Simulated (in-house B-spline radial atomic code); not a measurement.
Ionising Pa⁵⁺ with different functionals

Computed with a B-spline radial code for spherical atoms: four-component Dirac-Coulomb Hamiltonian, Fermi nucleus of rms radius 5.69952 fm, spin-restricted, spherical fractional occupations for the functionals. The ionisation energy is the difference of two self-consistent energies, [Xe] 4f14 5d10 6s2 6p6 → [Xe] 4f14 5d10 6s2 6p5, without Breit or QED terms; ε is the level of the shell that loses the electron (mean over j). The electron is taken from both j subshells in proportion to 2j + 1, so the result is a j average, not the step between ground levels.

Hybrids are left out here: with spherical fractional occupations of an open shell their exact exchange keeps a self-interaction that integer-occupation calculations don't have.

```tsv
method	rung	ΔSCF (eV)	-ε(6p) (eV)
LDA VWN5	LDA	77.30	70.88
relativistic LDA	LDA	77.21	70.79
LDA PW92	LDA	77.29	70.87
LDA exchange-only	LDA	75.66	69.25
PBE	GGA	77.02	70.62
PBEsol	GGA	77.09	70.68
BLYP	GGA	76.80	70.39
RPBE	GGA	76.97	70.58
PW91	GGA	77.10	70.70
BP86	GGA	77.15	70.74
AM05	GGA	77.10	70.69
OLYP	GGA	77.18	70.79
```

Question: How do they compare with the NIST value?

Answer: NIST lists 72 eV ± 2 (tabulated theory, ground level to ground level). Errors run from +3.66 to +5.30 eV. The correlated functionals all miss on the same side by more than they spread, so the cause is common to them (Breit-QED terms, spin polarisation, the choice among j levels, multiplet and fine-structure energies, or a listed next ion that isn't the cheapest removal here) and closeness doesn't rank the functionals.

Timing: 12 timed runs behind this took 3.5 to 4.2 s of wall time each (median 3.6 s), on one thread (processor not recorded).
